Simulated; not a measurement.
Several starts with the same atoms were relaxed. Ge2H10Si2, drawn as [GeH3][SiH2][SiH2][GeH3]. Multiplicity 1 throughout.

Atoms are numbered as in this geometry, which each start damages in one way:

```xyz
14

Ge     1.9352    -0.8853     0.8545
Si     1.1238     1.0964    -0.0178
Si    -0.6859     0.6609    -1.2481
Ge    -2.2563    -0.4034     0.0738
H      3.2056    -0.5988     1.6949
H      0.8492    -1.5291     1.7536
H      2.2825    -1.8505    -0.3073
H      2.1527     1.7240    -0.8598
H      0.7602     2.0020     1.0818
H     -0.3151    -0.2158    -2.3686
H     -1.2450     1.9189    -1.7645
H     -2.6168     0.5091     1.2737
H     -3.5274    -0.6928    -0.7644
H     -1.6626    -1.7356     0.5983
```
Charge 0, spin multiplicity 1.

A. all coordinates scaled by 1.40
B. bond Ge1-H5 stretched by 0.5 A
C. H7 moved onto Ge4
D. all coordinates scaled by 1.20
E. positions of Si3 and Ge4 exchanged
F. all coordinates scaled by 0.85

Q: Which candidates end with the intended bonds (PBE/def2-TZVP, restricted)?

A: A, B, D, F. The others end as: C → lost Ge–H, Ge–H; formed Ge–H, Si–H, Ge–H (bonds: 6 Ge–H, 2 Ge–Si, 5 H–Si, 1 Si–Si); E → [SiH3][GeH2][SiH2][GeH3].

```csv
,first stationary point,ΔE (kcal/mol)
A,minimum,2.6
B,minimum,2.6
C,minimum,34.2
D,minimum,2.6
E,minimum,0.0
F,minimum,2.6
```

ΔE is the electronic energy of the final structure above the lowest one found. Bonds are judged by distance (1.2 times the sum of covalent radii, 1.32 for bridging hydrogen, 1.5 where pieces are held stiffly; atoms across a flat four-ring of two O, N, S or halogen bridges, and doubly bridged s-block atoms, are not joined). These are local relaxations, not a global search.
